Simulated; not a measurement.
A rate constant, worked out

An elementary step of InH$_{2}$ClO$_{2}$, closed shell (InH₂ClO₂ ([OH][In]([OH])[Cl]) → InClO + H₂O (still joined by a long In–O bond); In–O, O–H broken or loosened, O–H formed or tightened). The start structure is the reactant molecule, and the electronic barrier above it is 1.859 eV by CCSD(T) at an estimated basis limit (MP2 extrapolated from triple and quadruple zeta, plus CCSD(T) − MP2 in triple zeta). Program: an electronic-structure code. Basis: def2-TZVPP and def2-QZVPP. Cores are frozen in the correlated methods. Filled d shells of the heavier atoms are correlated. Core potentials replace the inner electrons of the atoms past krypton. The def2 sets are not built for correlating such inner shells, so the correlated values are less sure here. Extrapolation: Hartree–Fock as exp(−7.88 √X), correlation as X^−2.97. Harmonic wavenumbers at PBE0-D4/def2-TZVP, in cm⁻¹:

Start: 101, 114, 131, 295, 309, 372, 607, 631, 832, 858, 3876, 3882.

Saddle: 809i, 109, 118, 322, 386, 422, 662, 743, 800, 1369, 1949, 3881.

(1) Work out the transition-state-theory rate constant at 300 K from these numbers alone (harmonic vibrations; rotation, path degeneracy and anharmonicity left out), and the Wigner tunnelling factor. Use 1 cm⁻¹ = 1.2398 × 10⁻⁴ eV and k_B = 8.617 × 10⁻⁵ eV/K.

T1 diagnostic: at most 0.023. The restricted Hartree–Fock reference is unstable towards an unrestricted one at one or more of these structures.

## Answers

(1) Zero-point energies, half the sums: start 12008/2 cm⁻¹ = 0.7444 eV; saddle, real modes only, 10761/2 cm⁻¹ = 0.6671 eV.
Barrier with zero-point energy: 1.859 + 0.6671 − 0.7444 = 1.7817 eV.
k_BT = 0.02585 eV, so the barrier is 68.92 k_BT.
Vibrational partition functions from the zero-point level, ln q = −Σ ln(1 − exp(−hν/k_BT)): start 3.445, saddle 2.385.
k = (k_BT/h) exp(ln q‡ − ln q) exp(−E0/k_BT), with log₁₀(k_BT/h in s⁻¹) = 12.80: log₁₀ k = 12.80 + (-1.060 − 68.92)/2.3026 = -17.59, so k ≈ 3 × 10^(-18) s⁻¹.
Wigner factor: 1 + (hν‡/k_BT)²/24 = 1 + (3.88)²/24 = 1.63, too large for this simple formula to be trusted. A change of 1 kcal/mol (0.043 eV) in the barrier would change k by a factor of 5.4 at this temperature.

Labels in which every atom is bracketed show which atoms are joined, not bond orders.

For scale, one of the runs: CCSD(T)/def2-TZVPP, 182 basis functions, launched by `dft run in.yaml --threads 4 --pin off --events-out ev --progress --plain --max-ram 9574MiB`. The run took 60 s on 4 CPU threads of an Arm Neoverse V1 (shared host), with 2 GiB of host memory at its peak.
